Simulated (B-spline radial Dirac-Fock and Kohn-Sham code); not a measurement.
## Radiative decay of the M4 hole in Db⁷⁺

System: Db⁷⁺ in the configuration [Rn] 5f12 (tabulated as the ground configuration, which this calculation does not bear out).

Model: independent-particle rates on relativistic LDA orbitals of the hole state (multipoles up to L = 3, Coulomb Auger matrix elements, transition energies from Dirac-Fock). Program: a B-spline atomic structure program.

| line | multipole | energy (eV) | width (meV) | share (%) |
| --- | --- | --- | --- | --- |
| Mζ2 | E1 | 3346.5 | 17.5 | 3.99 |
| M4-N3 | E1 | 3847.9 | 1.24 | 0.283 |
| Mβ | E1 | – | 367 | 83.8 |
| M4-O2 | E1 | 5005.0 | 4.43 | 1.01 |
| M4-O3 | E1 | 5138.9 | 0.320 | 0.0732 |
| M4-P2 | E1 | 5439.4 | 0.922 | 0.211 |
| M4-O6 | E1 | 5463.3 | 46.4 | 10.6 |

The listed lines hold 99.9 % of the radiative rate. A dash stands for an energy that rests on an unreliable hole state. The radiative width is 0.438 eV in the length form and 0.441 eV in the velocity form; the two differ because the transition energies are not eigenvalue differences of the potential that gave the orbitals.
